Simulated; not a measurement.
`NC1=C[SiH]1N` + HCl → `NC1=C[SiH]1Cl` + NH₃  (ligand exchange at the Si–N bond)

Isolated molecules relaxed with PBE0-D4/def2-TZVP; ΔE leaves out vibrations. CBS: MP2 limit from def2 TZ/QZ plus the TZ coupled-cluster correction, frozen cores. This one scheme is used for every species. Functionals use def2-TZVPP. B3LYP here is the variant with VWN-RPA as its local correlation; programs differ in this. Each species was taken in one conformer, which may not be the lowest.

`NC1=C[SiH]1N`:

Z-matrix (Å, degrees):
```
Si
N 1 1.703
C 1 1.807 2 126.4
C 1 1.773 2 124.9 3 -55.7
H 1 1.484 2 104.5 3 149.3
H 2 1.005 1 123.4 3 30.7
H 2 1.005 1 122.1 3 -135.9
N 3 1.349 1 157.5 2 66.0
H 4 1.084 1 157.0 2 -67.5
H 8 1.003 3 119.1 1 24.2
H 8 1.007 3 119.7 1 178.2
```

HCl:

```xyz
2

Cl    0.582    0.127   -0.232
H    -0.582   -0.127    0.232
```

`NC1=C[SiH]1Cl`:

Cartesian coordinates in Å:
```
N 0.129 -0.509 1.635
C 0.131 -0.148 0.343
C 0.553 -0.658 -0.843
Si -0.210 0.922 -1.058
Cl -2.116 1.180 -1.796
H -0.374 0.039 2.306
H 0.373 -1.448 1.901
H 1.030 -1.575 -1.161
H 0.484 2.197 -1.326
```

NH₃:

Cartesian coordinates in Å:
```
N -0.043 0.199 0.195
H 0.797 0.374 -0.343
H 0.057 -0.719 0.610
H -0.811 0.146 -0.462
```

| level | ΔE (kcal/mol) |
| --- | --- |
| B2PLYP | -10.5 |
| B3LYP | -10.7 |
| CCSD(T)/def2-TZVPP | -9.9 |
| HF/CBS(def2) | -9.6 |

Question: What does CCSD(T)/CBS give? (Best estimate.)

Answer: Computed: -10.5 kcal/mol. The listed levels differ from it by 0.0, -0.2, 0.6, 0.9 kcal/mol.

Largest T1 diagnostic among the species: 0.012.

CCSD(T)/CBS has its own doubt, a few kJ/mol and more with outer-core shells, so smaller differences from it don't rank the levels.

Wall times of runs on species here (2 to 11 atoms): PBE0-D4/def2-TZVPP single point (4 runs), 0.2 to 3.2 s each on 2 to 4 threads; PBE0-D4/def2-TZVP vibrational analysis (2 runs), 1.5 to 7.5 s each on 2 threads; PBE0-D4/def2-TZVP relaxation (4 runs), 0.65 to 36 s each on 2 to 4 threads; CCSD(T)/def2-TZVPP single point (4 runs), 0.25 s to 2.4 min each on 2 to 4 threads. They ran on various AMD EPYC, Arm Neoverse and Intel Xeon processors (where recorded). Some hosts were shared, and the program was a development build.
